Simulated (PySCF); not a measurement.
Fill in the blanks.

Species: C4H3O4S (charge -1).
SMILES: `O=S(=O)([O-])C1=CC=CO1`

Conformer (atom-mapped SMILES and torsion angles): `[O:1]=[S:2](=[O:3])([O-:4])[c:5]1[cH:6][cH:7][cH:8][o:9]1`: O1–S2–C5–C6 -1°.

| property | level | value |
| --- | --- | --- |
| point group | PBE0-D3(BJ)/def2-SVP | ? |
| rotational constants A, B, C | PBE0-D3(BJ)/def2-SVP | 3.307, 1.084, 0.970 GHz |
| HOMO energy | PBE0/pcSseg-1 | ? |
| LUMO energy | PBE0/pcSseg-1 | 3.67 eV |
| 13C chemical shifts (computed TMS as zero) by class | GIAO PBE0/pcSseg-1 | ? |
| 1H chemical shifts (computed TMS as zero) by class | GIAO PBE0/pcSseg-1 | 6.79 (1 H), 6.35 (1 H), 5.91 (1 H) ppm |
| isotropic shieldings of nuclei other than C and H, by class | GIAO PBE0/pcSseg-1 | ? |
| core binding energies | ΔSCF SCAN, pcX-2 on the ionised atom, pcseg-1 elsewhere, spin-free X2C, 2p3/2 from a spin–orbit splitting computed afterwards within the 2p shell | ? |

Gas-phase values; electronic properties from PySCF, density fitting. Geometry: PBE0-D3(BJ)/def2-SVP; no solvent or vibrations. NMR classes are plain means over equivalent atoms (diastereotopic ones count apart unless rotation or inversion swaps them), as if these changed places fast; in this geometry the members of some classes differ. No diffuse functions stand in pcSseg-1, which bears on an anion's orbital energies.

Question: The isotropic shieldings of nuclei other than C and H, by class?

Answer: 28 (1 O), 90 (3 O), 187 (1 S) ppm.

Question: What are the core binding energies?

Answer: S2p3/2 168.8, C1s 286.6, C1s 287.1, C1s 287.6, C1s 288.0, O1s 532.1 (×3), O1s 536.2, S1s 2477.9 eV.

Question: The 13C chemical shifts (computed TMS as zero) by class?

Answer: 174.1 (1 C), 138.5 (1 C), 112.1 (1 C), 108.7 (1 C) ppm.

Question: The point group?

Answer: Cs.

Question: The HOMO energy?

Answer: -2.34 eV.

The rotational constants make it an asymmetric top with κ = (2B − A − C)/(A − C) = -0.90, nearer the prolate limit (−1). With B = h/(8π²I), that is 505.379 GHz u Å² over I, the principal moments of inertia are 152.8, 466.3 and 520.8 u Å² (most abundant isotopes); the inertial defect Ic − Ia − Ib is -98.3 u Å² (zero for a rigid planar frame, negative otherwise).

For the NMR shielding job (PBE0/pcSseg-1), on Arm Neoverse V1, one thread, shared host, this took 22 s of wall time.
